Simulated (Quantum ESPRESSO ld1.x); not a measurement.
Rn I, configuration [Rn].

All-electron calculation, scalar-relativistic Kohn-Sham, LDA (Slater exchange, VWN5 correlation), spin-unpolarised, spherical densities, point nucleus. Program: ld1.x of Quantum ESPRESSO 7.5.

Energy parts (hartree):
| part | energy |
|---|---|
| total | -23544.399 |
| kinetic | 27014.471 |
| electron-nucleus | -59102.807 |
| Hartree | 8951.376 |
| exchange-correlation | -407.440 |

Orbitals (lengths in bohr, moments of r in powers of bohr; r(max) is where P^2 peaks):
orbital  occ.  eigenvalue (hartree)       <r^4>  r(max)   <1/r>      <r^2>
1s          2              -3622.65   2.781e-07  0.0091   109.4  0.0003151
2s          2              -659.715  0.00003934   0.054   25.73   0.004752
2p          6              -559.389  0.00003378   0.045   22.17   0.004121
3s          2              -161.782    0.001401   0.150   9.518    0.03049
3p          6              -133.430    0.001601   0.152   8.502    0.03199
3d         10              -106.286    0.001229   0.124   7.948    0.02653
4s          2              -38.5387     0.02962   0.337   4.126     0.1436
4p          6              -29.2580     0.04026   0.357   3.678     0.1657
4d         10              -19.0787     0.05241   0.363   3.317     0.1834
4f         14              -7.97573     0.07195   0.319   2.951     0.1963
5s          2              -7.41785      0.6186   0.722   1.796     0.6600
5p          6              -4.69887       1.058   0.801   1.546     0.8521
5d         10              -1.70517       2.823   0.932   1.221      1.330
6s          2              -0.81493       22.76    1.64  0.6985      3.886
6p          6              -0.29004       81.85    2.06  0.5173      7.034
7s          0              -0.02732        4047    5.00  0.1996      46.85

The highest occupied level is 6p at -7.892 eV. The density falls to 0.001 e/bohr^3 at r = 4.57 bohr.

The calculation behind this needed 1.1 s on one thread (processor not recorded).
